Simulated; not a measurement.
Co II, configuration [Ar] 3d8.

Calculated with a radial shooting solver on a logarithmic mesh with Libxc functionals: Dirac Kohn-Sham, PBE, spin-unpolarised, spherical densities, point nucleus; open shells fill j = l - 1/2 first.

Energy parts (eV):
| part | energy |
|---|---|
| total | -37904.000 |
| kinetic | 38472.867 |
| electron-nucleus | -90798.018 |
| Hartree | 16038.213 |
| exchange-correlation | -1617.062 |

Orbitals (lengths in bohr, moments of r in powers of bohr):
orbital,occ.,eigenvalue (eV),<1/r>,small-component weight
1s1/2,2,-7594.640,27.03,9.45e-03
2s1/2,2,-901.1541,5.839,1.75e-03
2p1/2,2,-782.1211,5.788,1.74e-03
2p3/2,4,-767.2903,5.676,1.71e-03
3s1/2,2,-105.5696,1.827,3.79e-04
3p1/2,2,-70.2037,1.693,3.36e-04
3p3/2,4,-68.3829,1.667,3.29e-04
3d3/2,4,-12.3319,1.235,1.99e-04
3d5/2,4,-12.1554,1.227,1.97e-04

The highest occupied level is 3d5/2 at -12.155 eV. For comparison, the ionisation energy in NIST's Atomic Spectra Database is 17.084 eV (measured). In exact Kohn-Sham theory the highest level is minus the ionisation energy, but local and semilocal functionals leave it too shallow, through self-interaction and a potential that decays too fast; potentials with the right tail come closer. Summed over all electrons, <r^2> = 21.02 bohr^2, which gives a Langevin (diamagnetic) susceptibility term of -16.6 x 10^-6 cm^3/mol.

Beside tabulated values, note that spin-unpolarised runs miss the spin-polarisation part of the exchange energy of open shells.

Timing: the calculation behind this took 0.13 s on one thread (processor not recorded).
